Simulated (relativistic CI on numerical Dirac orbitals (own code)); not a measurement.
Inner-shell lines of Sr XXIV

Method of calculation: Dirac-Coulomb-Breit CI, orbitals from a KLI potential per configuration, QED by a radiative potential, unscaled Slater integrals (own radial code, finite nucleus).

Configurations in the expansion (outside the closed core 1s2 2s2): 2p6.3s2.3p3, 2p5.3s2.3p3.3d, 2p5.3s2.3p3.4s, 2p5.3s2.3p3.4d, 2p6.3s.3p4, 2p5.3s.3p4.4s. Levels of other configurations are missing.

The table holds the strongest lines. The upper levels have an inner-shell vacancy. Auger decay, open to those above the ionisation limit, is not computed, and radiative decays to configurations outside the model are missing too. Absolute energies can be off by a few tenths of a per cent, so close lines can change order. LS names give the leading component, which can be well under half, for lower levels too. Brackets number the levels in order of energy.

| E (eV) | Upper | Lower | A (s⁻¹) | gA (s⁻¹) |
| --- | --- | --- | --- | --- |
| 1962.25 | 2p5.3s2.3p3.3d 2D_5/2 [128] | 2p6.3s2.3p3 2P°_3/2 [5] | 2.10e+13 | 1.26e+14 |
| 1968.44 | 2p5.3s2.3p3.3d 2D_3/2 [134] | 2p6.3s2.3p3 2P°_3/2 [5] | 4.34e+13 | 1.74e+14 |
| 1968.88 | 2p5.3s2.3p3.3d 2D_5/2 [135] | 2p6.3s2.3p3 2P°_3/2 [5] | 2.56e+13 | 1.54e+14 |
| 1970.98 | 2p5.3s2.3p3.3d 2D_5/2 [112] | 2p6.3s2.3p3 2D°_5/2 [3] | 2.95e+13 | 1.77e+14 |
| 1971.18 | 2p5.3s2.3p3.3d 4F_7/2 [114] | 2p6.3s2.3p3 2D°_5/2 [3] | 1.80e+13 | 1.44e+14 |
| 1973.33 | 2p5.3s2.3p3.3d 2F_7/2 [117] | 2p6.3s2.3p3 2D°_5/2 [3] | 1.84e+13 | 1.47e+14 |
| 1974.63 | 2p5.3s2.3p3.3d 2D_3/2 [119] | 2p6.3s2.3p3 2D°_5/2 [3] | 3.06e+13 | 1.22e+14 |
| 1977.72 | 2p5.3s2.3p3.3d 2D_5/2 [93] | 2p6.3s2.3p3 4S°_3/2 [1] | 2.28e+13 | 1.37e+14 |
| 2017.80 | 2p5.3s2.3p3.3d 2D_5/2 [195] | 2p6.3s2.3p3 2P°_3/2 [5] | 2.32e+13 | 1.39e+14 |
| 2022.46 | 2p5.3s2.3p3.3d 2D_5/2 [175] | 2p6.3s2.3p3 2D°_5/2 [3] | 2.22e+13 | 1.33e+14 |
| 2024.44 | 2p5.3s2.3p3.3d 2F_5/2 [171] | 2p6.3s2.3p3 2D°_3/2 [2] | 2.62e+13 | 1.57e+14 |
| 2026.83 | 2p5.3s2.3p3.3d 4P_3/2 [161] | 2p6.3s2.3p3 4S°_3/2 [1] | 5.53e+13 | 2.21e+14 |
| 2027.57 | 2p5.3s2.3p3.3d 4P_1/2 [162] | 2p6.3s2.3p3 4S°_3/2 [1] | 6.45e+13 | 1.29e+14 |
| 2031.67 | 2p5.3s2.3p3.3d 2F_7/2 [188] | 2p6.3s2.3p3 2D°_5/2 [3] | 5.79e+13 | 4.63e+14 |
| 2033.11 | 2p5.3s2.3p3.3d 2F_5/2 [211] | 2p6.3s2.3p3 2P°_3/2 [5] | 2.60e+13 | 1.56e+14 |
| 2036.77 | 2p5.3s2.3p3.3d 2F_5/2 [171] | 2p6.3s2.3p3 4S°_3/2 [1] | 2.16e+13 | 1.30e+14 |
| 2042.28 | 2p5.3s2.3p3.3d 2D_5/2 [202] | 2p6.3s2.3p3 2D°_5/2 [3] | 2.27e+13 | 1.36e+14 |
| 2045.32 | 2p5.3s2.3p3.3d 2D_5/2 [214] | 2p6.3s2.3p3 2P°_3/2 [5] | 2.14e+13 | 1.28e+14 |
| 2431.03 | 2p5.3s2.3p3.4d 2F_7/2 [345] | 2p6.3s2.3p3 2D°_5/2 [3] | 1.72e+13 | 1.37e+14 |
| 2431.83 | 2p5.3s2.3p3.4d 2D_5/2 [347] | 2p6.3s2.3p3 2D°_5/2 [3] | 2.43e+13 | 1.46e+14 |

Run time: the run behind this needed 0.7 s of wall time on one thread (processor not recorded).
